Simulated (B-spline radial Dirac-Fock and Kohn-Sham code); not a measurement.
ΔSCF core binding energies without Breit or QED terms, calculated with an atomic code on a B-spline grid.

A sound run for atomic francium, configuration [Rn] 7s1: The ground state converged in 11 iterations, with total energy -24307.94850 Ha, virial ratio 1.84039 and highest orbital energy -3.61 eV. ΔSCF binding energies: K (1s) 101736.2 eV, L3 (2p3/2) 15079.6 eV, M5 (3d5/2) 3007.3 eV.

A second run, with one unsound setting: The ground state had not converged after 60 iterations, with total energy -24307.87603 Ha, virial ratio 1.84177 and highest orbital energy -3.64 eV. ΔSCF binding energies: K (1s) 101741.4 eV, L3 (2p3/2) 15083.6 eV, M5 (3d5/2) 3009.5 eV (not all states converged, so these are not final).

```
iter   energy (Ha)        error
   1   -24306.76161637  2.77e+00
   2   -24307.75994729  1.64e-01
   3   -24307.76307099  1.63e-01
   4   -24307.76614160  1.61e-01
   5   -24307.76916005  1.60e-01
   6   -24307.77212724  1.59e-01
   7   -24307.77504406  1.57e-01
   8   -24307.77791138  1.56e-01
   9   -24307.78073006  1.55e-01
  17   -24307.80162651  1.45e-01
  25   -24307.81985790  1.35e-01
  33   -24307.83577035  1.26e-01
  41   -24307.84966425  1.18e-01
  49   -24307.86180043  1.10e-01
  57   -24307.87240545  1.03e-01
  60   -24307.87602862  1.00e-01
```

Q: Which fault fits the second run best?
A. box too small
B. overfilled shell
C. speed of light below Z
D. damping too heavy

A: D. The input had damp = 0.995; ndamp = 100: damp is so close to 1 that the orbitals hardly move in each step.
